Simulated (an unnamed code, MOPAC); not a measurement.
System: C2H3N, charge 0, multiplicity 1. SMILES: [C-]#[N+]C
Coordinates optimised at B3LYP-D3(BJ)/def2-TZVP (unnamed code):
```
C
H 1 1.0897
H 1 1.0897 2 109.15
H 1 1.0897 2 109.15 3 119.22
N 1 1.4180 2 109.79 3 -120.39
C 5 1.1645 3 150.15 1 180.00
```

AM1 beside other levels, property by property. Terms: no spin-orbit coupling; PM7 with its own dispersion and hydrogen-bond terms; no dispersion term unless named; open shells spin-unrestricted; valence correlation only; non-relativistic; 6-31G* and kin with 6d, 5d where marked. CBS(X,Y): correlation extrapolated as X^-3; Hartree-Fock from the larger set. [CCSD(T)-MP2]/basis is that difference in the basis named. First-principles rows: single points at B3LYP-D3(BJ) geometries (unnamed code), with unscaled harmonic terms from B3LYP/6-31G* at its own minima, enthalpies of formation by atomisation with measured atoms. Semi-empirical rows: MOPAC heats of formation at their own minima for 298 K, the proton's as measured; dipoles at the shared geometry. Anions need diffuse functions, which STO-3G, LANL2DZ, def2-SVP, cc-pVDZ and Pople sets without + lack.

Measured values: CRC Handbook, as tabulated in the package chemicals; NIST CCCBDB, as tabulated in the package chemicals; they hold spin-orbit and core effects, anharmonicity. For [C-]#[N+]C (enthalpy of formation at 298 K) the tabulated value and CCSD(T)/CBS(cc-pVTZ,cc-pVQZ) (unnamed code) part by 5.8 kcal/mol: missing terms (core correlation among them) or a fault of the table's entry are possible; the molecule has only one conformer. Coupled cluster (unnamed code) is a level with limits of its own, used here on species with T1 under 0.025 (0.045 for open shells) and stable references: RI-MP2/CBS(aug-cc-pVTZ,aug-cc-pVQZ)+[CCSD(T)-MP2]/aug-cc-pVTZ.

```json
[
 {"property": "C-H bond dissociation enthalpy at 298 K, to [C-]#[N+][CH2] + H atom (kcal/mol)", "AM1 (MOPAC)": "78.9", "PM3 (MOPAC)": "82.4", "PM7 (MOPAC)": "79.7", "PBE/6-31G* (unnamed code)": "90.1", "to compare with": "96.7 coupled cluster"},
 {"property": "deprotonation enthalpy (C-H bond) at 298 K, to [C-]#[N+][CH2-] + H+ (kcal/mol)", "AM1 (MOPAC)": "382.0", "PM3 (MOPAC)": "372.5", "PM7 (MOPAC)": "373.8", "PBE/6-31G* (unnamed code)": "394.4", "to compare with": "383.3 coupled cluster"},
 {"property": "enthalpy of formation at 298 K (kcal/mol)", "AM1 (MOPAC)": "50.4", "PM3 (MOPAC)": "54.7", "PM7 (MOPAC)": "38.9", "PBE/6-31G* (unnamed code)": "25.9", "to compare with": "39.1 measured"},
 {"property": "size of the dipole moment (D)", "AM1 (MOPAC)": "2.94", "PM3 (MOPAC)": "3.77", "PM7 (MOPAC)": "2.86", "PBE/6-31G* (unnamed code)": "3.75", "to compare with": "3.85 measured"}
]
```

As the rows show:
- C-H bond dissociation enthalpy at 298 K, to [C-]#[N+][CH2] + H atom: AM1 lies 17.8 kcal/mol below coupled cluster.
- deprotonation enthalpy (C-H bond) at 298 K, to [C-]#[N+][CH2-] + H+: AM1 lies 1.3 kcal/mol below coupled cluster.
- enthalpy of formation at 298 K: AM1 lies 11.3 kcal/mol above the measured value.
- size of the dipole moment: AM1 lies 0.91 D below the measured value.

The properties are those with a value to compare with, at most eight drawn at random. No case is left out for the size of its miss. Left out are saddle points of the reference geometry, anions that the best level run finds unbound, excited spin states, species near biochemistry, cases with under five habitual levels, runs that failed or whose electronic state is in doubt, and table entries that another table contradicts.
